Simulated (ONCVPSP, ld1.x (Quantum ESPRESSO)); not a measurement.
Hardness and transferability of assorted potentials

Generated with ld1.x 7.5 (TM, RRKJ, ultrasoft, PAW), atompaw 4.2 or ONCVPSP 4.0.1. The cutoff is in Ry: for ld1.x and atompaw files where the sum of valence levels is converged to 10 mRy in a Bessel basis, for ONCV files where the hardest occupied wave has 1 mHa per electron of residual kinetic energy. The error is the largest all-electron minus pseudo excitation energy over each file’s own test configurations (ionisations up to +4, promotions, holes and added fractions of an electron), all of which were solved. The labels leave out finer settings (local radius, basis sizes, second energies), which also bear on the numbers. Spin-polarised tests are not counted. The rows are a selection from randomly drawn settings: files with unsolved tests, undetermined cutoffs or missed reference levels are left out.

A true bound ghost makes a file unfit for plane-wave use even where its test errors are small: the radial tests pick states by their node count and pass the ghost by.

| element | potential | cutoff (Ry) | largest error (meV) | bound ghosts |
| --- | --- | --- | --- | --- |
| He | TM, PBE, non-relativistic, rc 0.85/0.75 (sp), local smoothed, core correction no, reference 1s2 | 80 | +30 | none |
| Li | ONCV, revPBE, scalar-relativistic, rc 1.25/1.30 (sp), local smoothed, core correction no, reference 1s2 2s0.5, qcut 12.7/7.7, projectors 2/2 | 85 | +844 | none |
| Ni | ONCV, LDA (Perdew-Wang 92), scalar-relativistic, rc 1.20/1.32/1.30 (spd), local smoothed, core correction no, reference 3s2 3p6 3d8, qcut 8.5/14.7/11.1, projectors 1/2/2 | 114 | +1350 | none |
| Sr | ONCV, PBE, scalar-relativistic, rc 1.90/2.55/2.15 (spd), local smoothed, core correction no, reference 4s2 4p6 5s1.5, qcut 8.3/5.9/5.1, projectors 2/2/2 | 39 | +5.5 | none |
| Cd | TM, BLYP, scalar-relativistic, rc 1.30/1.40/1.45 (spd), local smoothed, core correction no, reference 4s2 4p6 4d9 5s0 5p0 | 100 | +2840 | none |
| Xe | ONCV, LDA (Perdew-Zunger), scalar-relativistic, rc 1.25/1.45/1.10 (spd), local d, core correction yes, reference 4s2 4p6 4d10 5s2 5p5.75, qcut 9.2/7.9/17.1, projectors 2/3/0 | 139 | -66 | none |
| U | ONCV, LDA (Perdew-Wang 92), scalar-relativistic, rc 2.00/2.55/3.55/1.25 (spdf), local f, core correction yes, reference 5f3 6s2 6p6 6d1, qcut 4.6/4.3/3.9/10.4, projectors 2/1/2/0 | 108 | -40 | s, p |

Question: Fill in the row for B: TM, Wu–Cohen, scalar-relativistic, rc 1.20/2.20/1.58 (spd), local d, core correction yes, reference 2s2 2p1.

Answer: cutoff 21 Ry, largest error +99 meV, bound ghosts: none.

Question: Fill in the row for Ta: ONCV, LDA (Perdew-Zunger), scalar-relativistic, rc 1.90/2.55/2.65 (spd), local smoothed, core correction yes, reference 5s2 5p6 5d3 6s1.75 6p0.25, qcut 4.6/3.6/4.8, projectors 2/2/2.

Answer: cutoff 49 Ry, largest error -8.6 meV, bound ghosts: none.

Question: Fill in the row for Al: TM, PBEsol, fully relativistic, rc 2.00/1.95 (sp), local smoothed, core correction no, reference 3s2 3p1.

Answer: cutoff 10 Ry, largest error +27 meV, bound ghosts: none.

Timing: 10 timed runs behind this took 1.3 to 5.4 s of wall time each (median 3 s), on one thread (processor not recorded).
